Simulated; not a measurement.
C₃H₉BO, SMILES `CB(C)CO`, relaxed with RKS PBE0-D4/def2-TZVP in the Gaussian-basis code of the program from a PBE-D4/def2-SVP geometry. The force threshold is 0.005 eV/Å; the program also tests the step.

Total charge 0; spin multiplicity 1.

Start:

```xyz
14

C     1.242   -0.385    0.838
B    -0.111   -0.161    0.064
C    -1.422   -0.944    0.460
C    -0.178    0.890   -1.114
O     1.018    1.532   -1.540
H     1.322    0.436    1.592
H     1.307   -1.334    1.407
H     2.131   -0.277    0.180
H    -2.353   -0.598   -0.032
H    -1.578   -0.952    1.561
H    -1.272   -2.014    0.186
H    -0.993    1.627   -0.862
H    -0.598    0.358   -2.003
H     1.485    1.823   -0.737
```

(1) By how much does the energy fall, and how many steps does the optimiser take? (An estimate is asked.)

(2) Which bonds change most? (An estimate is asked.)

(3) Give the relaxed structure. (Best estimate.)

Results:

(1) The calculation gave: 0.06 eV, in 19 steps, 2 of them rejected.

(2) The calculation gave: C4–H12 from 1.128 to 1.107 Å; C1–H6 from 1.117 to 1.100 Å; C4–H13 from 1.117 to 1.100 Å; C3–H11 from 1.115 to 1.098 Å.

(3) The calculation gave: 
```xyz
14

C     1.228   -0.357    0.836
B    -0.121   -0.148    0.065
C    -1.400   -0.978    0.420
C    -0.216    0.923   -1.074
O     0.952    1.627   -1.457
H     1.475    0.557    1.396
H     1.221   -1.181    1.552
H     2.061   -0.507    0.140
H    -2.304   -0.694   -0.124
H    -1.609   -0.931    1.495
H    -1.201   -2.038    0.215
H    -1.018    1.631   -0.788
H    -0.611    0.431   -1.974
H     1.543    1.665   -0.702
```

Wall-clock time of a run on this molecule (14 atoms): PBE0-D4/def2-TZVP relaxation, 1.7 min. It ran on 4 threads of Arm Neoverse N1. The host was shared, and the program was a development build.
